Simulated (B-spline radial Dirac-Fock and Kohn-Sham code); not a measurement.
**Run log: Md**

ΔSCF core binding energies without Breit or QED terms, calculated with a B-spline atomic structure program. Keys: rel is the Hamiltonian (dirac, or spin-free x2c and nr, where L3 and M5 stand for the whole 2p and 3d shells), method is hf or an exchange,correlation pair (spin-unpolarised, also for the hole states), nuc the nuclear model, radius_factor scales its radius, rmax is the box in bohr, h the logarithmic mesh step, order the B-spline order, points the quadrature points per cell, c_factor scales the speed of light, and damp, ndamp, maxit and tol steer the iteration. The run stops when the commutator error falls below 10·tol·max(1, Z/10), or the numerical noise floor, and the energy has settled to about 1e-8 Ha; the virial ratio is −V/T.

Input (task.json):

```json
{"items": [{"Z": 101, "q": 0, "cfg": [[1, 0, 2], [2, 0, 2], [2, 1, 6], [3, 0, 2], [3, 1, 6], [3, 2, 10], [4, 0, 2], [4, 1, 6], [4, 2, 10], [4, 3, 14], [5, 0, 2], [5, 1, 6], [5, 2, 10], [5, 3, 13], [6, 0, 2], [6, 1, 6], [7, 0, 2]], "A": 258, "rrms": 5.8921, "do": "settings", "holes": ["K", "L3", "M5"],
  "settings": [{"rel": "dirac", "method": "hf", "nuc": "fermi", "radius_factor": 1.0, "rmax": 45.0, "h": 0.3, "order": 8, "points": 10, "c_factor": 1.0, "maxit": 3, "damp": 0.5, "ndamp": 3, "tol": 1e-08}]}]}
```

Command: `python xray2_run.py task.json out`

Ground-state iterations:

```
iter   energy (Ha)        error
   1   -35789.14500740  5.25e+00
   2   -35765.50327947  6.59e-01
   3   -35787.96909282  4.90e-01
```

The ground state had not converged after 3 iterations, with total energy -35787.96909 Ha, virial ratio 1.76941 and highest orbital energy 39.94 eV. ΔSCF binding energies: K (1s) 146418.1 eV, L3 (2p3/2) 21303.9 eV, M5 (3d5/2) 4495.6 eV (not all states converged, so these are not final).

Question: One setting is unsound. Which, and why?

Answer: maxit ends the run before self-consistency. With the default settings (Dirac Hartree-Fock): The ground state converged in 12 iterations, with total energy -35792.95034 Ha, virial ratio 1.77201 and highest orbital energy -5.62 eV. ΔSCF binding energies: K (1s) 146553.6 eV, L3 (2p3/2) 21439.4 eV, M5 (3d5/2) 4631.0 eV.
